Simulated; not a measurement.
Species: N4+. Configuration: [He] 2s1 (the NIST ground configuration). Method: non-relativistic Kohn-Sham, MS2 meta-GGA, spin-unpolarised, spherical densities, point nucleus; meta-GGA in the generalised Kohn-Sham scheme; without spin polarisation the odd electron is poorly described; computed with a radial shooting solver on a logarithmic mesh with Libxc functionals.

Normalised radial functions P(r) = r R(r), r in bohr:

r            1s       2s
0.01587  0.5012   0.1442
0.02117  0.6442   0.1852
0.02846  0.8232   0.2362
0.03827  1.0337   0.2955
0.05145  1.2683   0.3601
0.06917  1.5085   0.4228
0.093    1.7218   0.4702
0.125    1.8606   0.4814
0.1681   1.8702   0.4286
0.226    1.7082   0.2825
0.3039   1.3743   0.0274
0.4086   0.9339  -0.3205
0.5493   0.5075  -0.6945
0.7385   0.2049  -0.9698
0.9929   0.0585  -1.0148
1.335    0.0097  -0.7898
1.795    0.0008  -0.4337
2.413    0.0000  -0.1539
3.244    0.0000  -0.0309

1s: eigenvalue -483.00 eV, 0 radial nodes, <r> = 0.228 bohr, 90 % of the charge inside 0.407 bohr. 2s: eigenvalue -87.631 eV, 1 radial node at r = 0.312 bohr, <r> = 1.06 bohr, 90 % of the charge inside 1.62 bohr.

Time and hardware: the calculation behind this took 0.05 s on one thread (processor not recorded).
